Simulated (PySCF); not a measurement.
Finite-field polarisability of Br⁻ (bromine, charge -1)

[Kr], closed-shell 1S. All numbers are calculated (PySCF 2.14, scalar relativity by spin-free X2C-1e, in dyall-av3z). Frozen: [Ar] 3d10. Energy changes in a uniform field (μhartree):

```json
{"axis": "x", "F (au)": "0.0023", "HF": "-100.441", "MP2": "-109.440", "CCSD": "-108.543", "CCSD(T)": "-110.948"}
{"axis": "x", "F (au)": "0.0046", "HF": "-401.991", "MP2": "-438.055", "CCSD": "-434.473", "CCSD(T)": "-444.118"}
```

(1) Derive α along x at CCSD(T) from the two fields.

(2) And the mean polarisability at each level?

The polarisability of an anion needs two sets of diffuse s and p functions; this basis lacks them, so these values show the method and not the converged property.

## Answers

(1) With ΔE = −αF²/2 − γF⁴/24, α = −(16 ΔE(F) − ΔE(2F))/(6F²) = 41.94 bohr³.

(2) HF 37.97, MP2 41.37, CCSD 41.03, CCSD(T) 41.94 bohr³.
